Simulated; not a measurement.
Question: Numerical settings for the protactinium ion Pa73+, [Ar]. All-electron calculation, scalar-relativistic Kohn-Sham, SCAN, spin-polarised, spherical densities, finite nucleus; meta-GGA in the generalised Kohn-Sham scheme; Fermi nuclear charge, rms radius 5.6995 fm. Program: a radial shooting solver on a logarithmic mesh with Libxc functionals. The defaults (mesh step 0.008 in ln r, mesh end at 40 bohr or more with all orbitals vanishing there, Anderson mixing 0.5 over 9 steps, residual threshold near 1e-9 with the energy settled to 1e-9 hartree or 1e-11 of itself, here a cap of 68 iterations) give E = -20745.673 hartree and 3p at -9667.3 eV in 11 iterations. Run on one thread of a shared host, so times are rough (Arm Neoverse V2): 0.1 s of CPU time, 0.1 s wall, 11 iterations on 2189 mesh points. One setting is changed at a time: mesh step in ln r 0.03; mesh step in ln r 0.02; mesh step in ln r 0.005; mesh end (bohr) 12; mesh end (bohr) 3; residual threshold 0.01; residual threshold 0.1; mixing 0.01; linear mixing, mixing 1; linear mixing, mixing 0.8; mixing history 20; iteration cap 2. Which runs fail to converge, and which converge to a wrong energy?

Answer: Not converged within the cap: iteration cap 2. Settings that end as converged yet miss the energy by more than 1 mhartree: mesh step in ln r 0.03 (+0.0303 hartree); mesh step in ln r 0.02 (+0.0123 hartree).
